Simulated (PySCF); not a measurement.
# PO₂I: from structure and modes to constants

All numbers come from PBE0 in PySCF with P def2-TZVP, O def2-TZVP, I def2-TZVP with ECP28; scalar-relativistic core potentials, no spin–orbit coupling; density-fitted integrals.

The singlet minimum has C2v symmetry. Masses (u): P 30.97376, O 15.99492, I 126.90447.

```xyz
4
charge 0 multiplicity 1, angstrom
P    -1.4829    0.0000    0.0000
O    -2.0560    1.3351    0.0000
O    -2.0560   -1.3351    0.0000
I     0.8803    0.0000    0.0000
```

Harmonic wavenumbers (cm⁻¹): 221.8 (b2, ×1), 273.6 (a1, ×1), 351.0 (b1, ×1), 497.6 (a1, ×1), 1171.2 (a1, ×1), 1476.5 (b2, ×1).

**Question.** Find the principal moments of inertia and the rotational constants. What kind of rotor is it?

**Answer.** About the centre of mass I = 57.024, 301.68, 358.7 u Å². With B = 16.8576/I this gives 0.2956, 0.05588, 0.047 cm⁻¹. The molecule is an asymmetric top with κ = -0.93.

**Question.** Find the vibrational entropy and heat capacity at 298.15 K.

**Answer.** With u = 1.43878 ω/T, each mode gives S = R[u/(eᵘ−1) − ln(1−e⁻ᵘ)] and C = R u² eᵘ/(eᵘ−1)².
```json
{"ω (cm⁻¹)": "221.8", "u": "1.070", "S (J/(mol K))": "8.14", "C (J/(mol K))": "7.56"}
{"ω (cm⁻¹)": "273.6", "u": "1.320", "S (J/(mol K))": "6.58", "C (J/(mol K))": "7.21"}
{"ω (cm⁻¹)": "351.0", "u": "1.694", "S (J/(mol K))": "4.86", "C (J/(mol K))": "6.58"}
{"ω (cm⁻¹)": "497.6", "u": "2.401", "S (J/(mol K))": "2.78", "C (J/(mol K))": "5.25"}
{"ω (cm⁻¹)": "1171.2", "u": "5.652", "S (J/(mol K))": "0.19", "C (J/(mol K))": "0.94"}
{"ω (cm⁻¹)": "1476.5", "u": "7.125", "S (J/(mol K))": "0.05", "C (J/(mol K))": "0.34"}
```
The sums over all modes are S = 22.6 and C = 27.9 J/(mol K); the softest mode gives 36 % of the entropy.

**Question.** Give the standard entropy (298.15 K, 1 bar) by its translational, rotational, vibrational and spin parts, and Cp.

**Answer.** Sackur–Tetrode with M = 189.87 u gives 174.3; rotation with symmetry number 2 gives 107.8; vibration 22.6; spin R ln 1 = 0.0. The total is 304.7 J/(mol K), and Cp = 4 R + 27.9 = 61.1 J/(mol K).

This need not be the most stable arrangement of these atoms.

Timing: the PySCF run behind this (4 atoms in its input) took 42 s on 4 threads (processor not recorded).
